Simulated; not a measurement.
Reactions of H3NOZn (`[NH2][Zn][OH]`).

Computed with an electronic-structure code on PBE0-D4/def2-TZVP structures; ΔE is electronic, products minus reactants. CCSD(T)/CBS adds triple-zeta CCSD(T) − MP2 to the extrapolated MP2 energy (def2 sets, frozen cores). This one scheme is used for every species. Functionals use def2-TZVPP. For Se outer-core shells are correlated without core-valence functions, which leaves a few kJ/mol of doubt a bond. Scalar relativity is left out up to krypton. Each species was taken in one conformer, which may not be the lowest.

```
                                                reaction  PBE0-D4 (eV)  CCSD/CBS(def2) (eV)  MP2/CBS(def2) (eV)  ωB97X-V (eV)  CCSD(T)/CBS(def2) (eV)
          `[NH2][Zn][OH]` + CH₃OH → `C[O][Zn][OH]` + NH₃         -0.10                -0.14               -0.11         -0.13                   -0.13
            `[NH2][Zn][OH]` + H₂S → `[OH][Zn][SH]` + NH₃         -0.89                -0.87               -0.85         -0.83                   -0.86
          `[NH2][Zn][OH]` + CH₃SH → `C[S][Zn][OH]` + NH₃         -0.76                -0.73               -0.73         -0.69                   -0.73
 `[NH2][Zn][OH]` + `O[SiH3]` → `[OH][Zn][O][SiH3]` + NH₃         -0.42                -0.50               -0.45         -0.46                   -0.48
           `[NH2][Zn][OH]` + H₂S → `[NH2][Zn][SH]` + H₂O         -0.68                -0.63               -0.64         -0.58                   -0.63
          `[NH2][Zn][OH]` + NH₃ → `[NH2][Zn][NH2]` + H₂O          0.23                 0.24                0.22          0.26                    0.24
         `[NH2][Zn][OH]` + SiH₄ → `[OH][Zn][SiH3]` + NH₃         -0.36                -0.22               -0.16         -0.23                   -0.22
          `[NH2][Zn][OH]` + H₂Se → `[OH][Zn][SeH]` + NH₃         -1.07                -1.08               -1.06         -1.00                   -1.06
         `[NH2][Zn][OH]` + CH₃SH → `C[S][Zn][NH2]` + H₂O         -0.54                -0.48               -0.51         -0.43                   -0.49
`[NH2][Zn][OH]` + `O[SiH3]` → `[NH2][Zn][O][SiH3]` + H₂O         -0.24                -0.29               -0.27         -0.24                   -0.28
```

Largest T1 diagnostic: 0.017, for `C[O][Zn][OH]`.

Wall-clock times of runs on species here (3 to 9 atoms): CCSD(T)/def2-TZVPP single point (8 runs), 0.3 to 6.5 s each; PBE0-D4/def2-TZVPP single point (19 runs), 0.2 to 4.7 s each; wB97X-V/def2-TZVPP single point (19 runs), 0.45 to 11 s each; PBE0-D4/def2-TZVP relaxation (19 runs), 0.6 s to 2.1 min each; PBE0-D4/def2-TZVP vibrational analysis (18 runs), 0.8 s to 2.5 min each. They ran on 2 to 4 threads of various AMD EPYC, Arm Neoverse and Intel Xeon processors (where recorded). Some hosts were shared with other jobs. The program was a development build.
